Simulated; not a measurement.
Gas-phase electronic energies from the program, PBE0-D4/def2-TZVP geometries. CBS: MP2 limit from def2 TZ/QZ plus the TZ coupled-cluster correction, frozen cores. This one scheme is used for every species, atoms too. DFT in def2-TZVPP. Open shells (•) are unrestricted, without spin–orbit coupling. Spin–orbit coupling would lower the free atoms: a little for C, S; strongly for In. def2 core potentials past Kr. For In outer-core shells are correlated without core-valence functions, so the limit isn't a true one: a few kJ/mol of doubt a bond, and 10 to 20 or more in all where bonds break to atoms. One conformer a species, not always the lowest.

Reaction (atomization): `[CH3][In]([SH])[SH]` → C• + 5 H• + In• + 2 S•

```
         level  ΔE (kJ/mol)
    r2SCAN0-D4       2750.9
       r2SCANh       2765.5
MP2/def2-TZVPP       2723.3
MP2/def2-QZVPP       2769.8
```

What does CCSD(T)/CBS give? (Estimate.)

Computed: +2786.7 kJ/mol. The listed levels differ from it by -35.8, -21.2, -63.4, -16.9 kJ/mol.

Largest T1 diagnostic among the species: 0.015.

From PBE to PBE0 (25 % exact exchange), in def2-TZVPP and without D4, ΔE moves by −27.0 kJ/mol: exact exchange takes away binding that semilocal exchange gives to molecules. The D4 term adds +32.3 kJ/mol with B3LYP and +17.3 kJ/mol with PBE0; it sums over pairs of atoms, weighted by their polarisabilities, and B3LYP, whose exchange is more repulsive, gets the larger term. Leaving LDA and LC-ωPBE aside and taking each functional with its dispersion term where it has one, the values, not all of them listed here, spread over 108.1 kJ/mol, from BHLYP-D4 to PBE-D4. LDA lies +379.0 kJ/mol from PBE without D4, its usual overbinding.

B3LYP here is the variant with VWN-RPA as its local correlation; programs differ in this.

For atomizations the MP2-based limit and the directly extrapolated one differ by several kJ/mol either way, and by 10 to 25 for some Ge, Se and Sn compounds, so smaller differences from it don't rank the levels.

Wall-clock times of runs on species here (9 atoms): PBE-D4/def2-TZVPP single point, 2.7 s; LC-wPBE/def2-TZVPP single point, 4.3 s; BHLYP-D4/def2-TZVPP single point, 4.5 s; MP2/def2-QZVPP single point, 20 s; PBE0-D4/def2-TZVP relaxation, 27 s; PBE0-D4/def2-TZVP vibrational analysis, 2.8 min. They ran on 4 threads of Intel Xeon Platinum 8375C. The hosts were shared with other jobs. The program was a development build.
